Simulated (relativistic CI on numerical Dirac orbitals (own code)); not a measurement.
## Cm LXXXIX: computed level list

Calculated at this level of theory: Dirac-Coulomb-Breit CI, KLI orbitals optimised for each configuration, QED by a radiative potential, unscaled Slater integrals (own radial code, finite nucleus).

Configurations in the expansion (outside the closed core 1s2): 2s²2p⁴, 2s2p⁵, 2p⁶, 2s²2p³3s, 2s²2p³3p, 2p⁵3s, 2s²2p³3d, 2p⁵3p, 2p⁵3d, 2s2p⁴3s, 2s2p⁴3p, 2s2p⁴3d, 2s²2p³4s, 2s²2p³4p, 2s²2p³4d, 2s²2p³4f, 2s²2p²3s², 2s²2p²3s3p, 2s²2p³5s, 2s²2p²3s3d, 2s²2p³5p, 2s²2p²3p², 2s²2p³5d, 2s²2p³5f, 2s²2p³5g, 2s²2p²3p3d, 2s2p⁴4s, 2s2p⁴4p, 2s2p³3s², 2s²2p²3d², 2s2p⁴4d, 2s2p⁴4f, 2s2p³3s3p, 2s2p³3s3d, 2s2p³3p², 2s2p³3p3d. Levels of other configurations are missing.

```
No.  Configuration  Term  J   E (eV)    %  Next component (%)  Lifetime (s)
 41        2s2p⁴3s    ³S  1  19967.0   66               20 ⁵P      1.59e-15
 42        2s2p⁴3s    ¹P  1  19978.9   35               34 ³D      8.03e-16
 43        2s2p⁴3s    ³P  2  19992.0   58               20 ¹D      2.23e-15
 44        2s2p⁴3p   ³D°  3  20001.5   41              23 ⁵D°      5.88e-16
 45        2s2p⁴3p   ⁵P°  2  20003.8   29              26 ³P°      1.37e-15
 46        2s2p⁴3s    ¹S  0  20027.0   66               34 ³P      1.66e-15
 47        2s2p⁴3p   ³P°  1  20158.9   50              24 ¹P°      5.48e-16
 48        2s2p⁴3p   ³P°  1  20161.5   33              22 ³D°      5.01e-16
 49        2s2p⁴3p   ³P°  0  20162.1   77              19 ⁵D°      6.01e-15
 50        2s2p⁴3p   ³D°  2  20162.3   31              25 ³F°      7.66e-16
 51       2s²2p³3p    ⁵P  3  20857.7   55               23 ³F      3.30e-14
 52       2s²2p³3p    ³P  0  20859.1  100                          3.04e-14
 53       2s²2p³3p    ³P  2  20861.1   40               30 ³D      3.25e-14
 54       2s²2p³3p    ¹P  1  20874.5   54               25 ³D      3.16e-14
 55       2s²2p³3p    ³F  4  20876.5  100                          3.06e-14
 56       2s²2p³3p    ³D  3  20878.0   72               26 ¹F      3.31e-14
 57       2s²2p³3p    ³P  1  20937.5   78                9 ¹P      2.52e-14
 58       2s²2p³4s   ³P°  2  20938.9   49              23 ⁵S°      1.94e-15
 59       2s²2p³4s   ¹P°  1  20943.6   33              28 ³D°      1.26e-15
 60       2s²2p³3p    ¹D  2  20947.8   51               31 ³P      2.41e-14
 61       2s²2p³3p    ³P  1  20983.6   52               27 ³S      3.60e-14
 62       2s²2p³3p    ³D  2  20983.7   43               37 ¹D      3.05e-14
 63       2s²2p³4p    ³D  2  21017.1   26               22 ¹D      2.79e-15
 64       2s²2p³4p    ³P  1  21017.7   33               19 ⁵P      2.84e-15
 65       2s²2p³3d   ⁵D°  1  21035.9   48              37 ³D°      1.35e-15
 66       2s²2p³3d   ³F°  2  21036.1   41              35 ⁵D°      1.72e-15
 67       2s²2p³3d   ⁵D°  0  21038.8   55              24 ³P°      7.62e-16
 68       2s²2p³3d   ³G°  3  21039.7   43              27 ³D°      9.39e-16
 69       2s²2p³3d   ³G°  4  21049.6   50              39 ¹G°      6.18e-14
 70       2s²2p³3d   ³F°  3  21070.4   39              28 ¹F°      1.95e-16
 71       2s²2p³3d   ³D°  2  21075.9   41              29 ³P°      1.77e-16
 72       2s²2p³3d   ³P°  1  21083.5   47              33 ³S°      1.53e-16
 73       2s²2p³3d   ³F°  2  21138.9   72              19 ¹D°      3.45e-15
 74       2s²2p³3d   ³D°  1  21166.0   49              33 ¹P°      1.69e-16
 75       2s²2p³3d   ⁵D°  4  21336.8   52              21 ³G°      2.00e-13
 76       2s²2p³3d   ³D°  3  21341.2   50              27 ⁵D°      1.61e-14
 77       2s²2p³3d   ³F°  4  21359.5   71              26 ¹G°      2.76e-13
 78       2s²2p³3d   ³G°  5  21360.8  100                          1.31e-12
 79       2s²2p³3d   ³D°  1  21369.0   52              23 ¹P°      4.00e-16
 80       2s²2p³3d   ¹S°  0  21378.6   57              42 ³P°      4.41e-16
 81       2s²2p³3d   ³D°  2  21394.7   63              15 ³P°      1.77e-16
 82       2s²2p³3d   ³S°  1  21404.6   39              30 ¹P°      1.79e-16
 83       2s²2p³3d   ¹F°  3  21406.3   29              20 ³D°      2.87e-16
 84        2s2p⁴3p   ⁵D°  4  21410.4   64              30 ³F°      1.54e-14
 85       2s²2p³3d   ¹D°  2  21413.0   52              38 ³P°      1.71e-16
```

Energies count from the lowest computed level; ° marks odd parity; lifetimes are radiative, by E1, M1, E2, M2 decay to levels of this space only.

The mean weight of the leading LS term, summed over parents, in these 45 levels is 53 %, and that of the leading jj configuration (from the same eigenvectors) 98 %, so jj coupling describes them better and the LS labels are nominal.

At this charge energies of transitions that change n are usually good to better than 1 %, and those within a shell (Δn = 0) to a few per cent.

LS names give the leading component of a level, which can be under half, so a name can repeat, a term be missing and a line seem to break the LS rules.

Timing: the run behind this took 4.7 s (wall time) on one thread (processor not recorded).
